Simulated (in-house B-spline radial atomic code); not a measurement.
**Solving the quasi-particle equation for 6s of Ra IX (Ra8+)**

Configuration [Xe] 4f14 5d10 6s2, start r2SCAN; correlation leaves out the 6 deepest shells. Computed with a B-spline radial code for spherical atoms: all electrons, scalar-relativistic (spin-free one-electron X2C), finite nucleus, each spin shell either full or empty, empty states to l = 9 with an (l + 1/2)⁻⁴ tail; G0W0 by contour deformation at full frequency.

At the mean-field level ε = -120.656 eV the matrix elements are Σx = -27.006 eV, v_xc = -22.916 eV and Σc(ε) = -3.099 eV, and the slope of the correlation self-energy is dΣc/dω = -0.0291. The quasi-particle energy solves E = ε + Σx − v_xc + Σc(E).

Q: What does the linearised equation give?

A: Z = 1/(1 − dΣc/dω) = 1/1.0291 = 0.9717. The first-order shift is Σx − v_xc + Σc(ε) = -27.006 − (-22.916) + (-3.099) = -7.189 eV, so E ≈ ε + Z × shift = -120.656 + 0.9717 × (-7.189) = -127.642 eV.

Q: How does that compare with the full solution and with static screening?

A: Solving the equation at full frequency dependence gives E = -127.651 eV, where Σc = -2.905 eV and the weight is 0.974; the linearised value is off by 9 meV. Leaving Z out would give -127.845 eV. Static COHSEX puts -5.276 eV in place of Σc and gives -130.022 eV, 2.37 eV deeper.

The run behind this took 10 s on one thread of Arm Neoverse N1. The host was shared, so the time is rough.
